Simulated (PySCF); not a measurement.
Input of a run (PBE0-D3(BJ)/def2-SVP geometry optimisation, gas phase (PySCF 2.14.0)), started from GFN2-xTB:
```
{"job": {"xc": "PBE0", "basis": "def2-SVP", "d3": "d3bj", "grid": 1, "shake": 0.01, "kind": "geom"}, "charge": 0, "multiplicity": 1}
C     -0.805650    -0.664160    -1.076620
C     -0.035390     0.019770     0.039080
C      1.096310     0.859240    -0.531100
C      0.490780    -0.986260     1.060190
N     -0.970840     0.979890     0.697550
O     -1.210740     0.841720     1.877750
O     -1.420070     1.858570     0.013800
H     -0.161200    -1.282920    -1.666000
H     -1.641430    -1.230520    -0.654860
H     -1.246550     0.115510    -1.731180
H      0.718650     1.631050    -1.172960
H      1.682980     1.337500     0.286650
H      1.764940     0.237570    -1.097930
H      1.117420    -1.689370     0.593260
H     -0.381310    -1.551350     1.489750
H      0.983050    -0.478640     1.883350
```

Output (energies in Eh, forces in Eh/bohr):
```
step   0  E = -362.29515534  max force = 0.049533
step   1  E = -362.30069000  max force = 0.007026
step   2  E = -362.30079558  max force = 0.004207
step   3  E = -362.30082188  max force = 0.003749
step   4  E = -362.30092304  max force = 0.001218
step   5  E = -362.30093065  max force = 0.001214
step   6  E = -362.30094161  max force = 0.000388
optimisation converged
```

Problem. Summarise the run.

Solution. The energy falls by 15.2 kJ/mol over 7 energy and gradient evaluations, the largest force component goes from 0.0495 to 3.9e-04 Eh/bohr, and the atoms move by 0.035 Å rms after alignment. The bond that changes most is C4–H14 (methyl carbon to methyl hydrogen), which lengthens by 0.049 Å. Bonds longer at the end by more than 0.005 Å: 9 of 15; shorter: 5. Among the angles that change most is H14–C4–H16, from 112.3° to 108.6°. The energy never rose by more than 1e-6 Eh on the way. The first step brought 96 % of the lowering.

Problem. What are the final bond lengths?

Solution. C1–C2 1.525 Å, C2–C3 1.524 Å, C2–C4 1.516 Å, C2–N5 1.537 Å, N5=O6 1.207 Å, N5–O7 1.209 Å, C1–H8 1.100 Å, C1–H9 1.100 Å, C1–H10 1.098 Å, C3–H11 1.098 Å, C3–H12 1.100 Å, C3–H13 1.100 Å, C4–H14 1.100 Å, C4–H15 1.098 Å, C4–H16 1.098 Å. Numbering counts from 1 in the input's order; the species is `CC(C)(C)[N+](=O)[O-]`.

The run used 143 basis functions and 52 SCF cycles in all.

Not checked by PBE0-D3(BJ)/def2-SVP frequencies.

Shape of the structure used: `[CH3:1][C:2]([CH3:3])([CH3:4])[N+:5](=[O:6])[O-:7]`: C1–C2–N5–O6 120°.

The PBE0-D3(BJ)/def2-SVP geometry optimisation behind this (16 atoms in its input) took 57 s (wall time) on one thread of Arm Neoverse V1, with a peak memory of 0.59 GiB. The host was shared with other jobs.
